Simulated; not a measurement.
Input:

Input:
```yaml
crystal:
  periodic: [false, false, false]
  atoms:
    - {symbol: Y, position_ang: [-0.00000000, -0.00000000, -0.04795507]}
    - {symbol: H, position_ang: [0.00000000, 0.00000000, 1.87024792]}
basis:
  gaussian:
    orbitals: def2-TZVP
hamiltonian:
  xc: {name: r2SCAN}
relax: {f_tol: 0.003, max_steps: 100}
```

Q: Which total energy does the run end on?

A: -38.82799 Eh (r2SCAN/def2-TZVP). The basis has 46 functions.
